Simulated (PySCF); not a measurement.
## V(III): octahedral complexes compared

All values are computed with PySCF: state-averaged CASSCF of the d shell with SC-NEVPT2, spin-free X2C, triple-zeta basis on the metal and double-zeta on the ligands, mean-field spin-orbit coupling; DFT geometries.

| complex | point group | M–L / Å | L–M–L / ° (cis) | solvent |
| --- | --- | --- | --- | --- |
| [V(H2O)6]3+ | D2h | 1.94–2.01 | 90 | water |
| [VBr6]3- | Oh | 2.59 | 90 | water |
| [V(NCS)6]3- | C1 | 2.02–2.06 | 90 | water |
| [VF6]3- | Oh | 1.94 | 90 | water |
| [V(CN)6]3- | Oh | 2.13 | 90 | water |
| [VCl6]3- | Oh | 2.42 | 90 | water |
| [V(NCO)6]3- | C1 | 2.03–2.08 | 90 | water |

Question: What are the ground states and moments?

Answer: 
```tsv
complex	shell	ground state (NEVPT2)	total orbital splitting (CASSCF fit) / cm⁻¹	μeff(300 K) / μB
[V(H2O)6]3+	d2	3B3g (from 3T1g)	18494	2.74
[VBr6]3-	d2	3T1g	9337	2.74
[V(NCS)6]3-	d2	3T1g-like	19137	2.71
[VF6]3-	d2	3T1g	15546	2.68
[V(CN)6]3-	d2	3T1g	22903	2.75
[VCl6]3-	d2	3T1g	10583	2.71
[V(NCO)6]3-	d2	3T1g-like	17702	2.71
```

In [V(NCS)6]3-, [V(NCO)6]3- the next state lies within 300 cm⁻¹ of the lowest, inside the method's error, so which of them is lowest is undecided.

In [V(H2O)6]3+, [V(NCS)6]3-, [V(NCO)6]3- the symmetry is lower than cubic, so the total splitting isn't 10Dq alone: it holds the effect of the lower symmetry too.

In [V(CN)6]3- the metal orbitals mix much with the ligands', for which an active space of the metal shell alone is small.

Time and hardware: 7 timed runs behind this (inputs of 7 to 19 atoms) took 7.1 s to 2.6 min of wall time each (median 29 s), on one thread of various Arm Neoverse and Intel Xeon processors. The hosts were shared with other jobs.
